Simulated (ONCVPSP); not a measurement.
# How hard is this silicon ONCV potential?

| Quantity | Value |
| --- | --- |
| Element | Si (Z = 14) |
| Generator | ONCVPSP 4.0.1 |
| Type | optimised norm-conserving Vanderbilt (ONCV) |
| Functional | PBE |
| Relativity | scalar-relativistic |
| Frozen core | [He] |
| Valence charge | 12 |
| Reference configuration | 2s2 2p6 3s2 3p2 |
| Partial waves | 2s+3s: rc 0.95 bohr, ncon 4, nbas 7, qcut 9.7 1/bohr, 2 projectors; 2p+3p: rc 0.95 bohr, ncon 3, nbas 6, qcut 14.7 1/bohr, 3 projectors, debl 3.4 Ha |
| Local potential | polynomial inside 0.65 bohr (lpopt 5, dvloc0 2 Ha) |
| Core correction | Teter function, fcfact 2.25, rcfact 1.3 |

**Question.** For each optimised wave give the share of its norm inside rc, the residual kinetic energy above qcut (Ha) and the cutoffs (Ha) for errors of 10, 1, 0.1 and 0.01 mHa per electron.

**Answer.**

| wave | norm inside rc | residual KE | 10 mHa | 1 mHa | 0.1 mHa | 0.01 mHa |
| --- | --- | --- | --- | --- | --- | --- |
| 2s | 0.926 | 1.2e-05 | 23.9 | 30.9 | 36.7 | 72.3 |
| 3s | 0.043 | 3.7e-05 | 17.4 | 24.3 | 30.9 | 96.5 |
| 2p | 0.920 | 7.2e-06 | 71.0 | 84.8 | 94.8 | 105.8 |
| 3p | 0.026 | 1.2e-06 | 54.6 | 73.8 | 88.2 | 98.9 |
| p projector 3 | 0.075 | 1.6e-05 | 68.8 | 86.5 | 99.2 | 111.1 |

The occupied waves need 85 Ha and 95 Ha for 1 and 0.1 mHa. 1 of 4 tests not solved or not reliable.

Timing: the ONCVPSP run behind this took 3.3 s of wall time on one thread (processor not recorded).
